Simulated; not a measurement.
Reaction (formal exchange of groups at a Ge–H bond): `[CH2]1[CH2][GeH2]1` + `C=CCI` → `C=[CH][GeH]1[CH2][CH2]1` + `CI`

Calculated with an electronic-structure code (gas phase, PBE0-D4/def2-TZVP geometries, no zero-point term in ΔE). CCSD(T)/CBS adds triple-zeta CCSD(T) − MP2 to the extrapolated MP2 energy (def2 sets, frozen cores). DFT in def2-TZVPP. B3LYP here is the variant with VWN-RPA as its local correlation; programs differ in this. def2 core potentials past Kr. For Ge, I outer-core shells are correlated without core-valence functions, which leaves a few kJ/mol of doubt a bond. Scalar relativity is left out up to krypton. One conformer a species, not always the lowest.

`[CH2]1[CH2][GeH2]1`:

Cartesian coordinates in Å:
```
C 0.917 0.247 -0.253
C -0.006 0.213 0.959
Ge -0.856 -0.432 -0.664
H 1.186 1.223 -0.641
H 1.742 -0.458 -0.264
H 0.222 -0.512 1.732
H -0.333 1.168 1.355
H -1.836 0.485 -1.384
H -1.036 -1.934 -0.841
```

`C=CCI`:

```xyz
9

C    -0.528   -1.035    0.858
C     0.378   -0.186    0.391
C     0.223    0.561   -0.871
I     0.038    2.686   -0.497
H    -1.460   -1.214    0.331
H    -0.370   -1.578    1.781
H     1.298   -0.014    0.944
H    -0.674    0.285   -1.419
H     1.096    0.493   -1.517
```

`C=[CH][GeH]1[CH2][CH2]1`:

```xyz
13

C     0.938   -0.680    1.940
C    -0.227   -0.997    1.387
Ge   -0.677   -0.615   -0.444
C     0.501    0.534   -1.471
C    -0.773    1.243   -1.014
H     1.737   -0.209    1.374
H     1.144   -0.877    2.988
H    -0.986   -1.480    1.998
H    -1.540   -1.630   -1.187
H     0.600    0.339   -2.533
H     1.432    0.856   -1.015
H    -1.488    1.517   -1.781
H    -0.660    1.998   -0.242
```

`CI`:

Z-matrix (Å, degrees):
```
C
I 1 2.129
H 1 1.086 2 107.7
H 1 1.086 2 107.7 3 120.0
H 1 1.086 2 107.7 3 -120.0
```

| level | ΔE (kJ/mol) | difference from CCSD(T)/CBS |
| --- | --- | --- |
| PBE-D4 | -8.4 | 4.8 |
| B3LYP-D4 | -9.5 | 3.7 |
| ωB97M-V | -12.4 | 0.8 |
| PBE | -7.9 | 5.3 |
| r2SCAN | -8.9 | 4.3 |
| B3LYP | -8.8 | 4.4 |
| HF/def2-TZVPP | -10.7 | 2.5 |
| MP2/def2-TZVPP | -14.6 | -1.4 |
| CCSD/def2-TZVPP | -14.5 | -1.3 |
| CCSD(T)/def2-TZVPP | -14.8 | -1.6 |
| HF/def2-QZVPP | -9.9 | 3.3 |
| MP2/def2-QZVPP | -13.4 | -0.2 |
| SCS-MP2/def2-QZVPP | -13.3 | -0.1 |
| HF/CBS(def2) | -9.8 | 3.4 |
| MP2/CBS(def2) | -13.0 | 0.2 |
| CCSD/CBS(def2) | -13.0 | 0.2 |
| CCSD(T)/CBS | -13.2 | 0 |

Largest T1 diagnostic among the species: 0.011.

In def2-TZVPP, CCSD(T) changes the Hartree–Fock value by −4.1 kJ/mol (the triples alone add −0.2 kJ/mol) and MP2 changes it by −3.9 kJ/mol.

CCSD(T)/CBS has its own doubt, a few kJ/mol and more with outer-core shells, so smaller differences from it don't rank the levels.

Wall times of runs on species here (5 to 13 atoms): PBE-D4/def2-TZVPP single point (4 runs), 0.65 to 3 s each on 2 to 4 threads, plus one NVIDIA H100 GPU for one of the runs; B3LYP-D4/def2-TZVPP single point (4 runs), 0.8 to 4.9 s each on 2 to 4 threads, plus one NVIDIA H100 GPU for one of the runs; wB97M-V/def2-TZVPP single point (4 runs), 2.6 to 13 s each on 2 to 4 threads, plus one NVIDIA H100 GPU for one of the runs; MP2/def2-QZVPP single point (2 runs), 4.5 to 24 s each on 2 threads, plus one NVIDIA H100 GPU for one of the runs; CCSD(T)/def2-TZVPP single point (4 runs), 5.5 to 79 s each on 2 to 4 threads, plus one NVIDIA H100 GPU for 2 of the runs; PBE0-D4/def2-TZVP vibrational analysis (2 runs), 15 s to 2.1 min each on 2 to 4 threads. They ran on AMD EPYC 7R13 or Arm Neoverse V1. The hosts and some GPUs were shared, and the program was a development build.
